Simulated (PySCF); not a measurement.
**Two-dimensional NMR puzzle**

Compound of formula C4H11ClOSi2. Correlations simulated from computed shifts and the bond graph:

HSQC (one-bond C–H):
```
  δH     δC
6.45  144.3
3.82   53.7
2.27   25.5
```

COSY cross peaks (H two or three bonds apart, from the bond graph; peaks can be absent where the dihedral angle is near 90°):
```
  δH    δH
6.45  5.07
```

HMBC (two and three bonds, from the bond graph):
```
  δH                  δC
6.45         168.2, 25.5
5.20  168.2, 144.3, 25.5
5.07  168.2, 144.3, 53.7
2.27        168.2, 144.3
```

Carbons without hydrogens: δ 168.2.

Level of theory: NMR shieldings at PBE0/pcSseg-1/GIAO, structure optimised with GFN2-xTB, in PySCF 2.14.0 with density-fitted response routines (no solvent model, a single conformation, equivalent nuclei averaged, non-relativistic Hamiltonian).

δ = σ(ref) − σ, references computed at the same level: TMS for $^{1}$H (σ = 31.72 ppm) and $^{13}$C (σ = 186.93 ppm).

Exchangeable hydrogens are left out of these lists.

Q: Work out the connectivity.

A: `CO[SiH2]/C=C(\C)[SiH2]Cl`.

Mapped SMILES: `[CH3:1][O:2][SiH2:3]/[CH:4]=[C:5](\[CH3:6])[SiH2:7][Cl:8]` (H(Xn): hydrogen on atom n).

- δC 168.2 is C5, a fully substituted alkene carbon.
- δC 144.3 is C4, an alkene CH (δH 6.45).
- δC 53.7 is C1, a methyl carbon bonded to O (δH 3.82).
- δC 25.5 is C6, an allylic methyl carbon (δH 2.27).
- HMBC from δH 6.45 reaches the proton-free carbon C5.
- HMBC from δH 5.20 reaches the proton-free carbon C5.
- HMBC from δH 5.07 reaches the proton-free carbon C5.
- HMBC from δH 2.27 reaches the proton-free carbon C5.
- COSY links 6.45–5.07.

The shifts were computed for this structure.

Shifts are as computed. Against solution values, carbons near 30 ppm lie about +3 ppm off and those near 130 ppm about +5 ppm. Of 1211 compounds with measured shifts, 218 miss one by over three times the rms of a fit or turn the order of signals round; such compounds aren't used in these exercises.

The PBE0/pcSseg-1 NMR shielding run behind this (19 atoms in its input) took 56 s of wall time on one thread of Arm Neoverse V1, with a peak memory of 0.95 GiB. The host was shared, so the time is rough.
